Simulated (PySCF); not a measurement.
Dipole moment (D) of eight compounds of closed-shell metals: PBE beside r2SCAN, computed with PySCF for isolated molecules in the bases named; differences from unrounded values. The eight are the first of their class met in an unordered collection, after screening for sound electronic states; none was chosen by its value, except that the dipole had to exceed 0.05 D. Each molecule has one DFT geometry for both levels.

```tsv
molecule	basis	r2SCAN	PBE	difference
Al(Me)(OH)2(PH3) (CH8AlO2P), SMILES P.[OH][Al]([CH3])[OH] (of its parts, which are bonded in the computed structure), neutral, multiplicity 1	def2-TZVP	2.83	___	___
Ga(F)2(vinyl) (C2H3F2Ga), SMILES C=[CH][Ga]([F])[F]	def2-TZVP	3.65	3.57	-0.08
Al(F)(OMe)(NH2) (CH5AlFNO), SMILES [O]([Al]([NH2])[F])C	def2-TZVP	1.40	1.42	0.01
Al(AsH2)(Me)2 (C2H8AlAs), SMILES [CH3][Al]([CH3])[AsH2]	def2-TZVP	1.36	1.23	-0.12
C₂H₈AlNS, SMILES [AlH]([SH])[N](C)C	def2-TZVP	1.19	1.17	-0.03
Ga(OH)2(PH2) (GaH₄O₂P), SMILES [OH][Ga]([OH])[PH2]	def2-TZVP	1.56	___	___
Al(All)(H)(Me) (C4H9Al), SMILES C=C[CH2][AlH][CH3]	def2-TZVP	1.06	1.03	-0.03
Al(Cl)(Br)(NH2) (AlBrClH2N), SMILES [NH2][Al]([Cl])[Br]	def2-TZVP	2.35	___	___
```

Problem. What belongs in the gaps? (Estimate from the structure and the level; the computed values follow.)

Solution. 
- Ga(OH)2(PH2) (GaH₄O₂P), SMILES [OH][Ga]([OH])[PH2], PBE: 1.49
- Ga(OH)2(PH2) (GaH₄O₂P), SMILES [OH][Ga]([OH])[PH2], difference: -0.07
- Al(Me)(OH)2(PH3) (CH8AlO2P), SMILES P.[OH][Al]([CH3])[OH] (of its parts, which are bonded in the computed structure), neutral, multiplicity 1, PBE: 2.70
- Al(Me)(OH)2(PH3) (CH8AlO2P), SMILES P.[OH][Al]([CH3])[OH] (of its parts, which are bonded in the computed structure), neutral, multiplicity 1, difference: -0.13
- Al(Cl)(Br)(NH2) (AlBrClH2N), SMILES [NH2][Al]([Cl])[Br], PBE: 2.31
- Al(Cl)(Br)(NH2) (AlBrClH2N), SMILES [NH2][Al]([Cl])[Br], difference: -0.05

PBE lies below r2SCAN in 7 and above it in 1 of the eight; the mean signed difference is -0.06 and the largest -0.13 D.
